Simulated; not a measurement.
C10H25NbO5⁻, that is Nb(OEt)5 with one electron more. Total charge -1; doublet. Geometry PBE-D4/def2-SVP, that of the neutral singlet.

Cartesian coordinates in Å:
```
Nb -0.275 0.023 0.299
O -2.166 -0.148 0.071
C -3.422 -0.087 -0.540
C -3.472 0.966 -1.644
H -3.692 -1.091 -0.947
H -4.181 0.146 0.243
H -4.486 1.020 -2.089
H -3.208 1.964 -1.242
H -2.752 0.724 -2.453
O 1.658 0.155 0.268
C 2.773 -0.265 -0.471
C 3.702 -1.142 0.361
H 2.408 -0.829 -1.363
H 3.327 0.629 -0.845
H 4.580 -1.462 -0.238
H 4.073 -0.596 1.252
H 3.171 -2.051 0.709
O 0.017 -1.128 -1.238
C -0.804 -1.992 -1.994
C -1.242 -3.219 -1.201
H -1.699 -1.444 -2.373
H -0.225 -2.308 -2.893
H -1.849 -3.901 -1.832
H -0.360 -3.780 -0.832
H -1.853 -2.921 -0.325
O -0.255 -0.724 2.056
C 0.683 -0.791 3.113
C 0.569 0.412 4.040
H 0.494 -1.733 3.676
H 1.711 -0.853 2.686
H 1.289 0.328 4.880
H 0.787 1.352 3.492
H -0.452 0.489 4.464
O -0.356 1.936 0.139
C 0.598 2.938 -0.144
C 0.736 3.171 -1.644
H 0.271 3.875 0.363
H 1.583 2.646 0.291
H 1.463 3.984 -1.851
H 1.095 2.251 -2.151
H -0.238 3.455 -2.092
```

In the def2 sets Nb takes a core potential; there is no spin–orbit coupling. B3LYP takes the VWN-RPA correlation. Single mean-field runs in def2-TZVP are fitted with def2-universal-jkfit. At PBE-D4/def2-TZVP, B3LYP-D4/def2-TZVP, PBE0-D4/def2-TZVP the highest occupied level of the charge -1 doublet lies above zero (up to 2.80 eV). By energy differences it is unbound by 0.52 eV (vertical, against the charge 0 singlet, at PBE-D4/def2-TZVP) and held by the finite basis.

(1) Estimate the α-spin orbital energies around the gap (eV) with PBE-D4/def2-TZVP, B3LYP-D4/def2-TZVP, PBE0-D4/def2-TZVP.

Results:

(1) 
| orbital | PBE-D4/def2-TZVP | B3LYP-D4/def2-TZVP | PBE0-D4/def2-TZVP |
| --- | --- | --- | --- |
| HOMO−5 | -2.18 | -3.25 | -3.48 |
| HOMO−4 | -2.10 | -3.14 | -3.38 |
| HOMO−3 | -1.92 | -2.99 | -3.22 |
| HOMO−2 | -1.84 | -2.92 | -3.15 |
| HOMO−1 | -1.74 | -2.81 | -3.03 |
| HOMO | 2.80 | 1.95 | 1.69 |
| LUMO | 2.93 | 3.63 | 3.88 |
| LUMO+1 | 3.12 | 3.68 | 3.95 |
| LUMO+2 | 3.24 | 3.74 | 3.99 |
| LUMO+3 | 3.36 | 3.89 | 4.13 |
| LUMO+4 | 3.41 | 4.21 | 4.44 |
| LUMO+5 | 3.97 | 4.62 | 4.95 |
| β HOMO | -1.66 | -2.69 | -2.91 |
| β LUMO | 3.09 | 3.65 | 3.92 |

Wall time of the runs with 41 atoms in the input: PBE-D4/def2-TZVP single point, 17 s; B3LYP-D4/def2-TZVP single point, 19 s; PBE0-D4/def2-TZVP single point, 19 s. They ran on one NVIDIA H100 GPU, with 2 threads of AMD EPYC 7R13. Launch command: `dft run in.yaml --threads 2 --pin off --events-out ev --progress --plain --max-ram 32768MiB --backend cuda --devices 0, --max-vram 18GiB`. This isn't a like-for-like benchmark. The hosts and some GPUs were shared, and the program was a development build.
